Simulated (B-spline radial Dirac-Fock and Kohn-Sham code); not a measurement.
# X-ray scattering factor of Bh⁶⁴⁺

System: Bh⁶⁴⁺ in the configuration [Kr] 4d7 (predicted ground configuration).

The run's input, task.json:

```json
{"items": [{
  "Z": 107,
  "q": 64,
  "cfg": [[1, 0, 2], [2, 0, 2], [2, 1, 6], [3, 0, 2], [3, 1, 6], [3, 2, 10], [4, 0, 2], [4, 1, 6], [4, 2, 7]],
  "A": 270,
  "rrms": 5.9733,
  "do": ["scatter"],
  "s": [0.0, 0.05, 0.1, 0.15, 0.2, 0.25, 0.3, 0.35, 0.4, 0.45, 0.5, 0.6, 0.7, 0.8, 0.9, 1.0, 1.1, 1.2, 1.4, 1.6, 1.8, 2.0, 2.5, 3.0, 3.5, 4.0, 5.0, 6.0],
  "pz": [0, 0.1, 0.14, 0.2, 0.29, 0.41, 0.59, 0.84, 1.2, 1.7, 2.4, 3.5, 4.9, 7.0, 10.0, 14.0, 20.0, 29.0, 41.0, 59.0, 84.0],
  "hv_scatter": [2000, 5000, 17479.3, 20000, 30000, 100000, 200000, 1000000]
}]}
```

Command: `python xray_run.py task.json out`

These are calculated numbers from a radial B-spline solver; the model is Dirac-Fock orbitals of the configuration average with a finite nucleus. f₀ is the Fourier transform of the spherical electron density, S the Waller-Hartree incoherent function, and s = sin θ/λ.

```
s (Å⁻¹)      f₀       S
      0  43.000   0.000
   0.05  42.975   0.022
    0.1  42.900   0.086
   0.15  42.775   0.194
    0.2  42.601   0.342
   0.25  42.380   0.531
    0.3  42.111   0.759
   0.35  41.798   1.022
    0.4  41.441   1.320
   0.45  41.042   1.650
    0.5  40.604   2.009
    0.6  39.619   2.802
    0.7  38.506   3.678
    0.8  37.287   4.612
    0.9  35.986   5.585
      1  34.624   6.577
    1.1  33.226   7.572
    1.2  31.812   8.559
    1.4  29.017  10.477
    1.6  26.371  12.292
    1.8  23.967  14.000
      2  21.851  15.609
    2.5  17.829  19.228
      3  15.184  22.251
    3.5  13.249  24.685
      4  11.591  26.655
      5   8.729  29.765
      6   6.713  32.204
```

f₀ starts at the number of electrons, 43, and has fallen to half at s ≈ 2.04 Å⁻¹. The sum of ⟨r²⟩ over the electrons is 1.362 bohr².
